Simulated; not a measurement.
Reaction (formal exchange of groups at the Si–Se bond): `O[SiH](F)[SeH]` + `CC1CO1` → `C[SiH](O)F` + `[SeH]C1CO1`

Program: an electronic-structure code. Geometries: PBE0-D4/def2-TZVP. ΔE: electronic, gas phase. CBS: MP2 limit from def2 TZ/QZ plus the TZ coupled-cluster correction, frozen cores. Functionals use def2-TZVPP. For Se outer-core shells are correlated without core-valence functions, which leaves a few kJ/mol of doubt a bond. Scalar relativity is left out up to krypton. Each species was taken in one conformer, which may not be the lowest.

Is it downhill or uphill in electronic energy at CCSD(T)/CBS, and by how much? (An estimate is asked.)

The program gave: Uphill: ΔE = +80.6 kJ/mol.

What do these levels give: r2SCAN0-D4, BHLYP-D4, r2SCAN0, HF/def2-SVP, CCSD(T)/def2-SVP, SCS-MP2/def2-QZVPP? (Best estimate.)

The program gave: r2SCAN0-D4 83.3, BHLYP-D4 82.4, r2SCAN0 83.3, HF/def2-SVP 89.7, CCSD(T)/def2-SVP 85.4, SCS-MP2/def2-QZVPP 78.2 kJ/mol.

Largest T1 diagnostic among the species: 0.011.

Leaving LDA and LC-ωPBE aside and taking each functional with its dispersion term where it has one, the values, not all of them listed here, spread over 10.5 kJ/mol, from BLYP-D4 to r2SCAN0-D4. LDA lies +3.8 kJ/mol from PBE without D4. From BLYP to BHLYP (50 % exact exchange), in def2-TZVPP and without D4, ΔE moves by +8.9 kJ/mol. At CCSD(T), def2-SVP lies +4.8 kJ/mol from the extrapolated value and def2-TZVPP −4.9 kJ/mol.

Wall-clock times of runs on species here (7 to 10 atoms): LC-wPBE/def2-TZVPP single point (2 runs), 1.4 to 1.8 s each; BHLYP-D4/def2-TZVPP single point (4 runs), 1.6 to 4.6 s each; MP2/def2-QZVPP single point (4 runs), 11 to 37 s each; PBE0-D4/def2-TZVP vibrational analysis (4 runs), 60 s to 3.2 min each. They ran on 2 threads of AMD EPYC 9R45 or Intel Xeon 6975P-C (where recorded). Some hosts were shared with other jobs. The program was a development build.
